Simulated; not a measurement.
Results of a calculation; reference values are marked as such.
Fm V, configuration [Hg] 5f(up 5.5, down 5.5) 6p(up 2.5, down 2.5) (fractional occupations, a model configuration). Level of theory: scalar-relativistic Kohn-Sham, PBEsol, spin-polarised, spherical densities, point nucleus (a radial shooting solver on a logarithmic mesh with Libxc functionals).

Radial electron density D(r) = 4 pi r^2 rho(r):

```
   r/bohr * D(r) (the largest magnitude, 201, reaches the edge; | marks zero)
 0.001387 |             *
 0.001602 |               *
 0.001865 |                  *
 0.002154 |                     *
 0.002487 |                        *
 0.002872 |                           *
 0.003317 |                              *
 0.003831 |                                 *
  0.00446 |                                    *
 0.005151 |                                      *
 0.005948 |                                       *
  0.00687 |                                        *
 0.007934 |                                        *
 0.009163 |                                       *
  0.01067 |                                     *
  0.01232 |                                   *
  0.01423 |                                  *
  0.01643 |                                   *
  0.01898 |                                    *
  0.02209 |                                        *
  0.02551 |                                             *
  0.02946 |                                                  *
  0.03403 |                                                      *
   0.0393 |                                                      *
  0.04538 |                                                   *
  0.05283 |                                               *
  0.06102 |                                           *
  0.07047 |                                           *
  0.08138 |                                               *
  0.09398 |                                                   *
   0.1085 |                                                     *
   0.1264 |                                                 *
   0.1459 |                                         *
   0.1685 |                                   *
   0.1946 |                                  *
   0.2248 |                                     *
   0.2617 |                                       *
   0.3022 |                                   *
    0.349 |                          *
   0.4031 |                  *
   0.4655 |              *
   0.5376 |             *
   0.6259 |             *
   0.7228 |           *
   0.8347 |         *
    0.964 |      *
    1.113 |     *
    1.286 |   *
    1.497 |  *
    1.729 | *
    1.996 |*
    2.306 *
    2.663 *
    3.075 *
     3.58 *
    4.135 *
    4.775 *
```

D(r) has 5 maxima, at r = 0.00715, 0.0375, 0.106, 0.255, 0.555 bohr, and minima at 0.0150, 0.0661, 0.184, 0.542 bohr, inside which lie 1.81, 10.72, 30.24, 64.46 electrons.

The run behind this took 0.5 s of wall time on one thread of Arm Neoverse N1. The host was shared, so the time is rough.
